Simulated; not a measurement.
Ta4+, configuration [Kr] 4d10 4f14 5s2 5p5 5d1 5f1 (not the ground configuration).

Calculated with a radial shooting solver on a logarithmic mesh with Libxc functionals: scalar-relativistic Kohn-Sham, r2SCAN, spin-polarised, spherical densities, finite nucleus; open shells are filled with parallel spins first (spin-orbit coupling, left out, can overturn this in heavy ions); meta-GGA in the generalised Kohn-Sham scheme; Fermi nuclear charge, rms radius 5.3507 fm.

Energy parts (eV):
part                       energy
total                  -424457.44
kinetic                 466249.36
electron-nucleus      -1044687.38
Hartree                 162523.33
exchange-correlation     -8542.75

Orbitals (lengths in bohr, moments of r in powers of bohr):
\begin{tabular}{lrrrr}
orbital & occ. & eigenvalue (eV) & <r> & <r^2> \\ \hline
1s up & 1 & -67490.49 & 0.01867 & 0.0004789 \\
1s down & 1 & -67490.34 & 0.01867 & 0.0004789 \\
2s up & 1 & -11664.51 & 0.07894 & 0.007374 \\
2s down & 1 & -11664.39 & 0.07894 & 0.007374 \\
2p up & 3 & -10226.59 & 0.07057 & 0.006085 \\
2p down & 3 & -10226.41 & 0.07057 & 0.006085 \\
3s up & 1 & -2721.569 & 0.2046 & 0.04785 \\
3s down & 1 & -2721.521 & 0.2046 & 0.04785 \\
3p up & 3 & -2291.811 & 0.2047 & 0.04859 \\
3p down & 3 & -2291.730 & 0.2047 & 0.04858 \\
3d up & 5 & -1789.436 & 0.1856 & 0.04040 \\
3d down & 5 & -1789.304 & 0.1856 & 0.04040 \\
4s up & 1 & -601.6648 & 0.4589 & 0.2377 \\
4s down & 1 & -601.4337 & 0.4590 & 0.2378 \\
4p up & 3 & -460.0979 & 0.4876 & 0.2705 \\
4p down & 3 & -459.8853 & 0.4876 & 0.2704 \\
4d up & 5 & -277.9170 & 0.5233 & 0.3175 \\
4d down & 5 & -277.6530 & 0.5229 & 0.3168 \\
4f up & 7 & -76.7348 & 0.6312 & 0.5006 \\
4f down & 7 & -76.1687 & 0.6255 & 0.4894 \\
5s up & 1 & -125.9313 & 1.085 & 1.318 \\
5s down & 1 & -123.5844 & 1.080 & 1.306 \\
5p up & 3 & -90.4092 & 1.240 & 1.730 \\
5p down & 2 & -87.7763 & 1.235 & 1.715 \\
5d up & 1 & -47.7973 & 1.642 & 3.075 \\
5d down & 0 & -44.8418 & 1.633 & 3.044 \\
5f up & 1 & -19.4040 & 3.271 & 12.11 \\
6s up & 0 & -40.2137 & 2.464 & 6.755 \\
6s down & 0 & -37.1956 & 2.467 & 6.786 \\
6p up & 0 & -31.4797 & 2.901 & 9.345 \\
\end{tabular}

The highest occupied level is 5f up at -19.404 eV. The configuration is held as typed, so some empty levels lie below it. The electron density at the nucleus is 1.394e+06 e/bohr^3 (large components only). Spin moment in Bohr magnetons: 3. The density falls to 0.001 e/bohr^3 at r = 4.16 bohr.

The calculation behind this took 0.23 s of wall time on one thread (processor not recorded).
